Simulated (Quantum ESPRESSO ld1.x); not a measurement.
Results of a calculation; reference values are marked as such.
Species: Cf50+. Configuration: [Kr] 4d10 4f2.

Level of theory: scalar-relativistic Kohn-Sham, revPBE, spin-unpolarised, spherical densities, point nucleus (ld1.x of Quantum ESPRESSO 7.5).

Energy parts (hartree):
total: -31255.601
kinetic: 38312.883
electron-nucleus: -75943.996
Hartree: 6806.508
exchange-correlation: -430.996

Orbitals (lengths in bohr, moments of r in powers of bohr; r(max) is where P^2 peaks):
orbital,occ.,eigenvalue (hartree),<r>,r(max),<r^4>,<r^2>
1s,2,-5079.98,0.01236,0.007183,1.378e-07,0.0002169
2s,2,-1044.53,0.05189,0.04360,0.00001827,0.003215
2p,6,-862.017,0.04935,0.03807,0.00001793,0.002991
3s,2,-332.975,0.1334,0.1238,0.0006255,0.02039
3p,6,-282.855,0.1389,0.1282,0.0007788,0.02239
3d,10,-244.505,0.1266,0.1050,0.0005977,0.01866
4s,2,-143.806,0.2744,0.2675,0.01005,0.08477
4p,6,-126.200,0.2927,0.2858,0.01332,0.09703
4d,10,-111.110,0.2937,0.2830,0.01429,0.09872
4f,2,-97.4193,0.2712,0.2335,0.01089,0.08330

The highest occupied level is 4f at -2650.9 eV. For comparison, the ionisation energy in NIST's Atomic Spectra Database is 2670 eV (theoretical). In exact Kohn-Sham theory the highest level is minus the ionisation energy, but local and semilocal functionals leave it too shallow, through self-interaction and a potential that decays too fast; potentials with the right tail come closer. The density falls to 0.001 e/bohr^3 at r = 0.85 bohr. Summed over all electrons, <r^2> = 2.292 bohr^2, which gives a Langevin (diamagnetic) susceptibility term of -1.82 x 10^-6 cm^3/mol.

Run on one thread of a shared host, so times are rough (Intel(R) Xeon(R) Processor @ 2.60GHz): 0.75 s of CPU time, 0.78 s wall, 44 iterations on 2149 mesh points.

Beside tabulated values, note that spin-unpolarised runs miss the spin-polarisation part of the exchange energy of open shells, and scalar-relativistic runs lack spin-orbit coupling.
